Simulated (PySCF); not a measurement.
Several molecules and their computed UV-vis stick spectra, shuffled. Method used: PySCF, TDDFT wB97X-D/def2-SVPD, vertical, gas phase, core orbitals frozen in the response. Geometries: PBE0-D3(BJ)/def2-SVP; one conformer of each isolated species. Triplets are in the Tamm–Dancoff approximation. Atoms past krypton carry core potentials; spin–orbit coupling is left out.

A. `C(#CC)[SiH]([SiH3])[SiH3]`
B. `BOC(C)C`
C. `[SiH3]C#C[SiH2]C[SiH3]`
D. `[NH]([SnH]([NH]C)[NH]C)C`

Lowest singlet levels (six at most, fewer where fewer were computed) with oscillator strengths:

1. 225 nm (f 0.000); 215 nm (f 0.000); 215 nm (f 0.000); 163 nm (f 0.897); 160 nm (f 0.002); 160 nm (f 0.044); T1 4.60 eV
2. 194 nm (f 0.000); 153 nm (f 0.001); 150 nm (f 0.204); 145 nm (f 0.053); 135 nm (f 0.045); 134 nm (f 0.024)
3. 218 nm (f 0.005); 208 nm (f 0.018); 207 nm (f 0.006); 192 nm (f 0.108); 184 nm (f 0.016); 178 nm (f 0.003); T1 4.85 eV
4. 226 nm (f 0.094 summed over 2 states); 221 nm (f 0.015); 192 nm (f 0.022 summed over 2 states); 191 nm (f 0.009); 186 nm (f 0.001 summed over 2 states); 186 nm (f 0.000) [of 10 roots; the last level is left out, as the window may have cut its degenerate partner]; T1 5.04 eV

Task: Which spectrum belongs to which structure?

Result: 1 = C, 2 = B, 3 = A, 4 = D.
- A: S1 at 5.69 eV, HOMO→LUMO (33%), HOMO→LUMO+2 (30%), HOMO-1→LUMO+1 (9%); Löwdin shares by element: HOMO carbon 42% or more, silicon 29% or more (atoms not listed hold the other 29%); LUMO silicon 56%, hydrogen 8% or more (atoms not listed hold the other 36%); HOMO -8.99 and LUMO 1.47 eV.
- B: S1 at 6.41 eV, HOMO→LUMO (96%); Löwdin shares by element: HOMO oxygen 33%, hydrogen 31% or more, boron 27%; LUMO boron 46%, oxygen 25%, hydrogen 24% or more; HOMO -10.41 and LUMO 1.58 eV; point group Cs, 1 of its 6 listed states under f = 0.0005.
- C: S1 at 5.51 eV, HOMO-1→LUMO (35%), HOMO→LUMO+1 (33%), HOMO→LUMO (11%); Löwdin shares by element: HOMO (one of a set within 0.03 eV) carbon 66% or more, silicon 13% or more (atoms not listed hold the other 20%); LUMO carbon 48% or more, silicon 26% or more (atoms not listed hold the other 26%); HOMO -9.92 and LUMO 1.00 eV.
- D: S1 at 5.50 eV, HOMO→LUMO (76%); Löwdin shares by element: HOMO (one of a set within 0.03 eV) nitrogen 59% or more, carbon 9% or more, tin 5% (atoms not listed hold the other 26%); LUMO tin 34%, hydrogen 23% or more (atoms not listed hold the other 42%); HOMO -8.23 and LUMO 1.69 eV; point group C3, 2 of its 9 listed states under f = 0.0005.
C and D have S1 within 0.02 eV of each other; their strongest listed levels stand at 7.62 eV (f 0.897) and 5.50 eV (f 0.094).

Run times: 4 timed runs behind this (TDDFT wB97X-D/def2-SVPD; inputs of 14 to 20 atoms) needed 54 s to 9 min of wall time each, on one thread of AMD EPYC or Arm Neoverse V1 (where recorded). Some hosts were shared with other jobs.
